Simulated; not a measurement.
Results of a calculation; reference values are marked as such.
Species: Cf VII. Configuration: [Rn] 5f3 6d1 7s2 (not the ground configuration).

Level of theory: scalar-relativistic Kohn-Sham, r2SCAN, spin-polarised, spherical densities, finite nucleus; open shells are filled with parallel spins first (spin-orbit coupling, left out, can overturn this in heavy ions); meta-GGA in the generalised Kohn-Sham scheme; Fermi nuclear charge, rms radius 5.84 fm (estimated from 0.836 A^(1/3) + 0.57 fm) (a radial shooting solver on a logarithmic mesh with Libxc functionals).

Energy parts (eV):
total: -895390.30
kinetic: 1082596.27
electron-nucleus: -2283451.96
Hartree: 319749.86
exchange-correlation: -14284.48

Orbitals (lengths in bohr, moments of r in powers of bohr; <r^-3> diverges for s and p1/2):
orbital	occ.	eigenvalue (eV)	<r^4>	<r>	<r^-3>
1s up	1	-135747.3	1.390e-07	0.01240	-
1s down	1	-135747.3	1.390e-07	0.01240	-
2s up	1	-26150.88	0.00001841	0.05198	-
2s down	1	-26150.81	0.00001841	0.05198	-
2p up	3	-21233.50	0.00001797	0.04936	62480
2p down	3	-21233.43	0.00001797	0.04936	62480
3s up	1	-6840.881	0.0006462	0.1342	-
3s down	1	-6840.083	0.0006461	0.1342	-
3p up	3	-5491.734	0.0008124	0.1400	15570
3p down	3	-5490.884	0.0008122	0.1400	15570
3d up	5	-4429.142	0.0006346	0.1279	1621
3d down	5	-4428.459	0.0006345	0.1279	1621
4s up	1	-1901.718	0.01260	0.2887	-
4s down	1	-1901.326	0.01261	0.2888	-
4p up	3	-1460.564	0.01806	0.3135	4242
4p down	3	-1460.317	0.01806	0.3135	4239
4d up	5	-1053.807	0.02232	0.3243	408.3
4d down	5	-1053.474	0.02230	0.3243	408.1
4f up	7	-638.4330	0.02324	0.3153	93.52
4f down	7	-637.7335	0.02317	0.3152	93.48
5s up	1	-524.0472	0.2075	0.5885	-
5s down	1	-521.6462	0.2060	0.5873	-
5p up	3	-382.8514	0.3376	0.6612	1084
5p down	3	-379.7263	0.3359	0.6599	1093
5d up	5	-242.0507	0.6027	0.7531	90.82
5d down	5	-238.5078	0.6031	0.7524	91.39
5f up	3	-108.0505	1.796	0.9509	13.99
5f down	0	-104.5022	1.846	0.9548	13.95
6s up	1	-153.2157	3.492	1.196	-
6s down	1	-150.5675	3.542	1.200	-
6p up	3	-111.8869	6.654	1.401	247.3
6p down	3	-109.5951	6.794	1.406	244.2
6d up	1	-70.8963	16.81	1.752	17.15
6d down	0	-68.9375	17.77	1.771	16.80
6f up	0	-37.2088	73.77	2.528	2.166
6f down	0	-35.8871	74.39	2.548	2.116
7s up	1	-60.6206	49.19	2.341	-
7s down	1	-59.5378	52.49	2.381	-
7p up	0	-47.2909	88.38	2.708	72.42
7p down	0	-46.6431	89.98	2.727	69.92

The highest occupied level is 7s down at -59.538 eV. The configuration is held as typed, so some empty levels lie below it. Summed over all electrons, <r^2> = 49.42 bohr^2, which gives a Langevin (diamagnetic) susceptibility term of -39.1 x 10^-6 cm^3/mol.

Run time: the run behind this needed 0.18 s of wall time on one thread (processor not recorded).
